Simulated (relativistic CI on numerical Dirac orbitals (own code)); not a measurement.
Calculated at this level of theory: Dirac-Coulomb-Breit CI, KLI orbitals optimised for each configuration, a model potential for QED, unscaled Slater integrals (own radial code, finite nucleus).

The strongest absorption lines from the ground level of an ion, among the configurations computed and to levels below about 928 eV (vacuum wavelength in nm, gf): 2.5446 (2.3), 2.5561 (3.3), 2.5673 (4), 2.6277 (0.15), 3.0037 (0.65), 3.1325 (0.97), 4.4070 (2.4), 4.6451 (0.6).

Task: Which ion is it?
A. Ac LIV
B. Au XLVI
C. Ac LVI
D. Ac LVIII

Result: C. Ac LVI has 34 electrons and the ground level 4s2.4p4 3P_2; the strongest line goes to 4s2.4p3.4d 3D°_3. The pattern of lines fixes the number of electrons, and along that sequence the line energies rise steadily with the charge (about as its square where n changes within one kind of shell, about linearly where n is kept but much faster in heavy ions where fine structure, which grows about as Z⁴, sets the gap, and irregularly where shells cross), which fixes Z. Configurations outside the model, such as inner-shell arrays, can give stronger lines. At this charge energies of transitions that change n are usually good to better than 1 %, and those within a shell (Δn = 0) to a few per cent.

LS names give the leading component of a level, which can be under half, so a name can repeat, a term be missing and a line seem to break the LS rules.

The run behind this took 3.9 s on one thread of Arm Neoverse N1. The host was shared with other jobs.
